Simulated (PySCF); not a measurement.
## Working out the ionisation energy of Sb

Sb [Kr] 4d10 5s2 5p3 (4S) → Sb+ [Kr] 4d10 5s2 5p2 (3P). Calculation: PySCF 2.14, in aug-cc-pwCVTZ-DK3 (10s9p7d4f1g, 109 functions); scalar relativity by spin-free X2C-1e. Frozen: [Kr] 4d10. Energies in hartree (1 hartree = 27.21139 eV):

| part | Sb (lower) | Sb+ (upper) |
| --- | --- | --- |
| UHF | -6477.739018 | -6477.424149 |
| CCSD correlation | -0.074964 | -0.060113 |
| (T) | -0.002720 | -0.001504 |

Question: What does Hartree-Fock give?

Answer: (-6477.424149) − (-6477.739018) = 0.314869 hartree = 8.568 eV.

Question: What do CCSD and CCSD(T) give?

Answer: The CCSD correlation energies differ by 0.014851 hartree = 0.404 eV and the triples by 0.001216 hartree = 0.033 eV, so CCSD gives 8.972 eV and CCSD(T) 9.005 eV.

Measured between the centres of the two terms (NIST): 9.124 eV, so CCSD(T) (valence) is off by -0.119 eV.

What remains against the reference includes basis incompleteness, the frozen core and higher excitations.
